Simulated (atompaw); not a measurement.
# Pseudopotential generation for Gd (Z = 64): PAW (atompaw), PBE, scalar-relativistic.

The input file (atompaw 4.2.0.5):

```
Gd 64
GGA-PBE scalarrelativistic loggrid 2001 logderivrange -3 5 201
6 6 5 4 0 0
6 0 0
6 1 0
5 2 1
4 3 7
0 0 0
c
c
c
c
c
v
c
c
c
c
v
c
c
v
c
2
3.00 2.45 2.15 2.45
y
-0.75
n
y
1.2
n
y
2.75
n
custom rrkj vanderbiltortho sinc
3 0 troulliermartins
2.45
3.00
2.85
3.00
3.00
3.00
PWSCFOUT
UPFDX 0.0125d0 UPFXMIN -7.d0 UPFZMESH 64.d0
END
```

Command:

```bash
atompaw < Gd.input > Gd.log
```

Resulting log (summary file):

```
[... start of the log left out ...]
   Valence                  :     -496.90592859695431

 PAW parameters:
       lmax =            2
         rc =    3.0023901880053487
        irc =         1516
   rc_shape =    2.4506525498103606
    rc_vloc =    2.1549172817229345
    rc_core =    2.4506525498103606
   Vloc: Norm-conserving Troullier-Martins with l= 3;e=   0.0000E+00
   Projector type: RRKJ pseudization + Vanderbilt ortho.
   Sinc^2 compensation charge shape zeroed at   2.4507E+00

 Number of basis functions     6
 No.   n  nodes  l      Energy         Cp coeff         Occ
  1    6    5    0   -0.1104819E+01  0.1261383E+00  0.0000000E+00
  2  999    6    0   -0.7500000E+00  0.9332567E+00  0.0000000E+00
  3    6    4    1   -0.7886624E+00  0.2814370E+02  0.0000000E+00
  4  999    5    1    0.1200000E+01  0.5606793E+00  0.0000000E+00
  5    5    2    2   -0.1115546E+01  0.7371948E+02  0.1000000E+01
  6  999    3    2    0.2750000E+01 -0.2518712E+02  0.0000000E+00

 Eigenvalues of overlap operator (in the basis of projectors):
    1       -2.30090538E-01
    2        2.34010714E-01
    3        8.76816511E-01
    4        4.27418115E+00
    5        9.29151922E+03
    6        1.08429131E+09

The overlap operator has at least one negative eigenvalue!
It might be not positive definite...
Program is stopping.
This probably means that your projectors are too similar
or that your PAW basis is incomplete.
Advice: try to change your input parameters (f.i. : reference energies).
```

The run stopped because the overlap operator built from these waves and projectors is not positive definite.

The run took about 5 s on one core of a shared server CPU.
